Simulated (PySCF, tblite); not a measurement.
Isomers of C5H7O2 (doublet state), one GFN2-xTB conformer each. Single-point energies are computed at B3LYP/pcH-1 (PySCF, gas phase, no added dispersion term), electronic only. GFN2-xTB treats the open shell by occupation alone, and not every SCF solution was tested for stability.

```tsv
SMILES	GFN2-xTB relative energy (kJ/mol)
CO[C]1CC=CO1	18.0
C#CCCO[CH]O	197.8
[CH2][C@@H](C=O)CC=O	156.7
[CH2]C(=C)OC(C)=O	0.0
[CH2]C(=O)/C=C/OC	90.6
```

Conformers: `[CH3:1][O:2][C:3]1[CH2:4][CH:5]=[CH:6][O:7]1` (doublet state) with C1–O2–C3–C4 167°; `[CH:1]#[C:2][CH2:3][CH2:4][O:5][CH:6][OH:7]` (doublet state) with C2–C3–C4–O5 68°, C3–C4–O5–C6 -169°, C4–O5–C6–O7 170°, O5–C6–O7–H 17°; `[CH2:1][C@@H:2]([CH:3]=[O:4])[CH2:5][CH:6]=[O:7]` (doublet state) with H–C1–C2–C3 70° and -92°, C1–C2–C3–O4 -21°, C1–C2–C5–C6 -77°, C2–C5–C6–O7 -24°; `[CH2:1][C:2](=[CH2:3])[O:4][C:5]([CH3:6])=[O:7]` (doublet state) with H–C1–C2–C3 180° and 1°, C1–C2–O4–C5 -133°, C2–O4–C5–C6 179°; `[CH2:1][C:2](=[O:3])/[CH:4]=[CH:5]/[O:6][CH3:7]` (doublet state) with H–C1–C2–O3 0° and 180°, C1–C2–C4–C5 180°, C4–C5–O6–C7 0°.

Question: What does B3LYP/pcH-1 give for the same structures?

Answer: 
```csv
SMILES,B3LYP/pcH-1 E (Eh),B3LYP/pcH-1 (kJ/mol),GFN2-xTB (kJ/mol),point group
[CH2]C(=C)OC(C)=O,-345.16569,0.0,0.0,C1
[CH2]C(=O)/C=C/OC,-345.13431,82.4,90.6,Cs
[CH2][C@@H](C=O)CC=O,-345.12295,112.2,156.7,C1
CO[C]1CC=CO1,-345.11527,132.4,18.0,C1
C#CCCO[CH]O,-345.07472,238.8,197.8,C1
```

Both levels put the same isomer lowest; measured from each level's own lowest isomer, the values differ by up to 114.4 kJ/mol (CO[C]1CC=CO1: 18.0 against 132.4). As drawn, the highest has an O–H bond, which the lowest lacks. Neighbours under 21 kJ/mol apart ([CH2][C@@H](C=O)CC=O and CO[C]1CC=CO1) can change places with a better method, another conformer or zero-point energy.

Question: What happens when harmonic zero-point energies from GFN2-xTB frequencies are added?

Answer: 
```json
{"SMILES": "[CH2]C(=C)OC(C)=O", "ZPE (kJ/mol)": "276.4", "electronic (kJ/mol)": "0.0", "with ZPE (kJ/mol)": "0.0"}
{"SMILES": "[CH2]C(=O)/C=C/OC", "ZPE (kJ/mol)": "276.8", "electronic (kJ/mol)": "82.4", "with ZPE (kJ/mol)": "82.8"}
{"SMILES": "[CH2][C@@H](C=O)CC=O", "ZPE (kJ/mol)": "273.6", "electronic (kJ/mol)": "112.2", "with ZPE (kJ/mol)": "109.4"}
{"SMILES": "CO[C]1CC=CO1", "ZPE (kJ/mol)": "284.2", "electronic (kJ/mol)": "132.4", "with ZPE (kJ/mol)": "140.2"}
{"SMILES": "C#CCCO[CH]O", "ZPE (kJ/mol)": "276.5", "electronic (kJ/mol)": "238.8", "with ZPE (kJ/mol)": "238.9"}
```

The zero-point energies span 10.6 kJ/mol. The order is unchanged.

Wall times with 14 atoms in the input: PySCF (5 runs), 49 to 90 s each. They ran on one thread of various Arm Neoverse and Intel Xeon processors. The times give a sense of scale. The hosts were shared with other jobs, which can slow a run.
